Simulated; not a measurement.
Reactions of `N[SiH](O)[Si](N)(O)O`.

Isolated molecules relaxed with PBE0-D4/def2-TZVP; ΔE leaves out vibrations. CCSD(T)/CBS adds triple-zeta CCSD(T) − MP2 to the extrapolated MP2 energy (def2 sets, frozen cores). This one scheme is used for every species. Open shells (•) are unrestricted, without spin–orbit coupling. Each species was taken in one conformer, which may not be the lowest.

Order these by ΔE at CCSD(T)/CBS, lowest first. (An estimate is asked.)
A. `N[SiH](O)[Si](N)(O)O` + H–F → `N[SiH](F)[Si](N)(O)O` + H₂O
B. `N[SiH](O)[Si](N)(O)O` → `N[SiH2]O[Si](N)(O)O`
C. `N[SiH](O)[Si](N)(O)O` + `F[CH]1[CH2][AlH]1` → `N[SiH2][Si](N)(O)O` + `[OH][Al]1[CH2][CH]1F`
D. `N[SiH](O)[Si](N)(O)O` → `N[Si](N)(O)O` + `O[SiH]`
E. `N[SiH](O)[Si](N)(O)O` + `C=COC` → `C=C[Si](N)(O)O` + `CO[SiH](N)O`
F. `N[SiH](O)[Si](N)(O)O` → `N[SiH]O`• + `N[Si](O)O`•
G. `N[SiH](O)[Si](N)(O)O` + H₂ → `N[SiH2][Si](N)(O)O` + H₂O
H. `N[SiH](O)[Si](N)(O)O` → `N[SiH](N)O` + `O[Si]O`

E (-1.85 eV), B (-1.60 eV), A (-0.46 eV), C (-0.17 eV), G (+0.94 eV), H (+1.22 eV), D (+1.72 eV), F (+3.67 eV).

Largest T1 diagnostic: 0.016, for `O[SiH]`.

Wall-clock times of runs on species here: PBE0-D4/def2-TZVP vibrational analysis (13 runs), 0.15 s to 5.2 min each. They ran on 2 to 4 threads of various AMD EPYC and Arm Neoverse processors (where recorded). Some shared hosts; development build.
